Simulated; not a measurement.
The same ligand exchange along the group F, Cl, Br.

Computed with an electronic-structure code on PBE0-D4/def2-TZVP structures; ΔE is electronic, products minus reactants. CCSD(T)/CBS is the MP2 limit (def2-TZVPP, def2-QZVPP) plus CCSD(T) − MP2 in def2-TZVPP, frozen cores. This one scheme is used for every species. Functionals use def2-TZVPP. For Br, Ga outer-core shells are correlated without core-valence functions, which leaves a few kJ/mol of doubt a bond. Scalar relativity is left out up to krypton. One conformer a species, not always the lowest.

| reaction | PBE0-D4 (eV) | LDA (SPW92) (eV) |
| --- | --- | --- |
| `[NH2][Ga]([NH2])[F]` + dimethylamine → `C[N](C)[Ga]([NH2])[NH2]` + H–F | 0.66 | 0.58 |
| `[NH2][Ga]([NH2])[Cl]` + dimethylamine → `C[N](C)[Ga]([NH2])[NH2]` + HCl | 1.06 | 0.92 |
| `[NH2][Ga]([NH2])[Br]` + dimethylamine → `C[N](C)[Ga]([NH2])[NH2]` + HBr | 1.18 | 1.02 |

(1) Give the CCSD(T)/CBS values in the same order. (Best estimate.)

Largest T1 diagnostic: 0.013, for `[NH2][Ga]([NH2])[F]`.

Results:

(1) The calculation gave: 0.57, 0.96, 1.08 eV.

Wall times of runs on species here: PBE0-D4/def2-TZVP vibrational analysis (8 runs), 1.2 s to 4.1 min each. They ran on 2 to 4 threads of various AMD EPYC, Arm Neoverse and Intel Xeon processors (where recorded), plus one NVIDIA H100 GPU for one of the runs. Some shared hosts and GPUs; development build.
